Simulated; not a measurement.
Reactions of C₂H₅ClZn (`[CH3][Zn][CH2]Cl`).

Isolated molecules relaxed with PBE0-D4/def2-TZVP; ΔE leaves out vibrations. CCSD(T)/CBS is the MP2 limit (def2-TZVPP, def2-QZVPP) plus CCSD(T) − MP2 in def2-TZVPP, frozen cores. This one scheme is used for every species, atoms too. Functionals use def2-TZVPP. B3LYP here is the variant with VWN-RPA as its local correlation; programs differ in this. Open shells (•) are unrestricted, without spin–orbit coupling. Spin–orbit coupling would lower the free atoms: a little for C, Cl. Scalar relativity is left out up to krypton. Each species was taken in one conformer, which may not be the lowest.

```csv
reaction,CCSD(T)/CBS(def2) (eV)
`[CH3][Zn][CH2]Cl` + `OBF` → `[CH3][Zn][F]` + `OBCCl`,0.26
`[CH3][Zn][CH2]Cl` → `C[CH](Cl)[ZnH]`,?
`[CH3][Zn][CH2]Cl` + PH₃ → `[CH3][Zn][PH2]` + `CCl`,-0.75
`[CH3][Zn][CH2]Cl` → 2 C• + Cl• + 5 H• + Zn (atom),29.68
`[CH3][Zn][CH2]Cl` + H₂O → `[OH][Zn][CH2]Cl` + CH₄,-0.66
`[CH3][Zn][CH2]Cl` → `C[CH2][Zn][Cl]`,-1.81
`[CH3][Zn][CH2]Cl` + `N=C(O)O` → `COC(=N)O` + `Cl[CH2][ZnH]`,0.76
`[CH3][Zn][CH2]Cl` + `F[SiH2][SiH](F)F` → `[F][Zn][CH2]Cl` + `C[SiH](F)[SiH2]F`,?
`[CH3][Zn][CH2]Cl` + `C#CO[CH2][AlH][CH3]` → `C#C[O][Zn][CH3]` + `[CH3][AlH][CH2]CCl`,?
`[CH3][Zn][CH2]Cl` + H–F → `[F][Zn][CH2]Cl` + CH₄,-1.02
```

Task: Fill in the missing values. (Estimate.)

Result: the program gave: `[CH3][Zn][CH2]Cl` → `C[CH](Cl)[ZnH]`: +0.33 eV; `[CH3][Zn][CH2]Cl` + `F[SiH2][SiH](F)F` → `[F][Zn][CH2]Cl` + `C[SiH](F)[SiH2]F`: +0.45 eV; `[CH3][Zn][CH2]Cl` + `C#CO[CH2][AlH][CH3]` → `C#C[O][Zn][CH3]` + `[CH3][AlH][CH2]CCl`: -1.36 eV.

Largest T1 diagnostic: 0.017, for Zn (atom).

Wall-clock times of runs on species here (2 to 13 atoms): PBE0-D4/def2-TZVPP single point (22 runs), 0.15 to 5.5 s each on 2 to 4 threads; PBE0-D4/def2-TZVP vibrational analysis (18 runs), 0.8 s to 2.5 min each on 2 to 4 threads, plus one NVIDIA H100 GPU for one of the runs. They ran on various AMD EPYC, Arm Neoverse and Intel Xeon processors (where recorded). Some hosts and some GPUs were shared with other jobs. The program was a development build.
